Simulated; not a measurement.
The numbers below are computed, except where a source is named.
The tungsten ion W+, configuration [Xe] 4f14 5d4 6s1 (the NIST ground configuration). Level of theory: Dirac Kohn-Sham, LDA (Slater exchange, Perdew-Zunger correlation), spin-unpolarised, spherical densities, finite nucleus; open shells are shared between the two j in proportion to 2j + 1; Fermi nuclear charge, rms radius 5.3658 fm (a radial shooting solver on a logarithmic mesh with Libxc functionals).

Unscreened Slater integrals over Kohn-Sham orbitals (cm^-1). Large and small components are both included. Empty in this configuration: 6p1/2.

| integral | value |
|---|---|
| F0(5d5/2,5d5/2) | 100010 |
| F2(5d5/2,5d5/2) | 50489 |
| F4(5d5/2,5d5/2) | 32814 |
| F0(5d5/2,5d3/2) | 101830 |
| F2(5d5/2,5d3/2) | 51418 |
| G2(5d5/2,5d3/2) | 51367 |
| G4(5d5/2,5d3/2) | 33410 |
| F0(5d5/2,6s1/2) | 76998 |
| G2(5d5/2,6s1/2) | 23710 |
| F0(5d5/2,4f7/2) | 131940 |
| F2(5d5/2,4f7/2) | 28268 |
| F4(5d5/2,4f7/2) | 12973 |
| G1(5d5/2,4f7/2) | 10724 |
| G3(5d5/2,4f7/2) | 9219.7 |
| G5(5d5/2,4f7/2) | 7149.9 |
| F0(5d5/2,6p1/2) | 65203 |
| G3(5d5/2,6p1/2) | 12073 |
| F0(5d3/2,5d3/2) | 103770 |
| F2(5d3/2,5d3/2) | 52487 |
| F0(5d3/2,6s1/2) | 77697 |
| G2(5d3/2,6s1/2) | 22343 |
| F0(5d3/2,4f7/2) | 136380 |
| F2(5d3/2,4f7/2) | 30361 |
| G3(5d3/2,4f7/2) | 10170 |
| G5(5d3/2,4f7/2) | 7863.8 |
| F0(5d3/2,6p1/2) | 65609 |
| G1(5d3/2,6p1/2) | 15388 |
| F0(6s1/2,6s1/2) | 67210 |
| F0(6s1/2,4f7/2) | 88117 |
| G3(6s1/2,4f7/2) | 2623.0 |
| F0(6s1/2,6p1/2) | 59526 |
| G1(6s1/2,6p1/2) | 38417 |
| F0(4f7/2,4f7/2) | 331050 |
| F2(4f7/2,4f7/2) | 159550 |
| F4(4f7/2,4f7/2) | 100560 |
| F6(4f7/2,4f7/2) | 72472 |
| F0(4f7/2,6p1/2) | 71835 |
| G4(4f7/2,6p1/2) | 1615.3 |
| F0(6p1/2,6p1/2) | 54322 |

Timing: the run behind this needed 0.19 s of wall time on one thread (processor not recorded).
